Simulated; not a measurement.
The numbers below are computed, except where a source is named.
Fm LV, configuration [Kr] 4d10. Level of theory: scalar-relativistic Kohn-Sham, PBE, spin-unpolarised, spherical densities, point nucleus (a radial shooting solver on a logarithmic mesh with Libxc functionals).

Unscreened Slater integrals over Kohn-Sham orbitals (hartree). Empty in this configuration: 5s.

integral,value
"F0(4d,4d)",3.1816
"F2(4d,4d)",1.6159
"F4(4d,4d)",1.1013
"F0(4d,4p)",3.1764
"F2(4d,4p)",1.6199
"G1(4d,4p)",2.0136
"G3(4d,4p)",1.2906
"F0(4d,4s)",3.2793
"G2(4d,4s)",1.6279
"F0(4d,3d)",4.0707
"F2(4d,3d)",1.2212
"F4(4d,3d)",0.61708
"G0(4d,3d)",0.38210
"G2(4d,3d)",0.49426
"G4(4d,3d)",0.39156
"F0(4d,5s)",2.2841
"G2(4d,5s)",0.27747
"F0(4p,4p)",3.1811
"F2(4p,4p)",1.6485
"F0(4p,4s)",3.2813
"G1(4p,4s)",2.1732
"F0(4p,3d)",4.0276
"F2(4p,3d)",1.1687
"G1(4p,3d)",0.37454
"G3(4p,3d)",0.38138
"F0(4p,5s)",2.2843
"G1(4p,5s)",0.24458
"F0(4s,4s)",3.3976
"F0(4s,3d)",4.2322
"G2(4s,3d)",0.42424
"F0(4s,5s)",2.3182
"G0(4s,5s)",0.17622
"F0(3d,3d)",7.3462
"F2(3d,3d)",3.7631
"F4(3d,3d)",2.4261
"F0(3d,5s)",2.6118
"G2(3d,5s)",0.13540
"F0(5s,5s)",1.9390

Timing: the calculation behind this took 0.12 s (wall time) on one thread (processor not recorded).
